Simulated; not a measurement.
Tl LXXXI, 1 electrons, occupied as 1s1.

All-electron calculation, scalar-relativistic Kohn-Sham, BLYP, spin-polarised, spherical densities, finite nucleus; open shells are filled with parallel spins first (spin-orbit coupling, left out, can overturn this in heavy ions); Fermi nuclear charge, rms radius 5.4759 fm. Program: a radial shooting solver on a logarithmic mesh with Libxc functionals.

Energy parts (eV):
part                      energy
total                  -98768.82
kinetic                122207.66
electron-nucleus      -220969.75
Hartree                   803.25
exchange-correlation     -809.97

Orbitals (lengths in bohr, moments of r in powers of bohr; <r^-3> diverges for s and p1/2; r(max) is where P^2 peaks; r(90%) holds 90 % of the orbital's charge):
orbital,occ.,eigenvalue (eV),<r^4>,r(max),<r^-3>,r(90%)
1s up,1,-98178.98,3.567e-07,0.009963,-,0.0295

The highest occupied level is 1s up at -98179 eV. For comparison, the ionisation energy in NIST's Atomic Spectra Database is 98592.1 eV (theoretical). In exact Kohn-Sham theory the highest level is minus the ionisation energy, but local and semilocal functionals leave it too shallow, through self-interaction and a potential that decays too fast; potentials with the right tail come closer. The density falls to 0.001 e/bohr^3 at r = 0.11 bohr. The spin density at the nucleus is 1171275 e/bohr^3 (1s 1171275).

Run on one thread of a shared host, so times are rough (Intel(R) Xeon(R) Platinum 8259CL CPU @ 2.50GHz): 0.07 s of CPU time, 0.07 s wall, 13 iterations on 2189 mesh points.
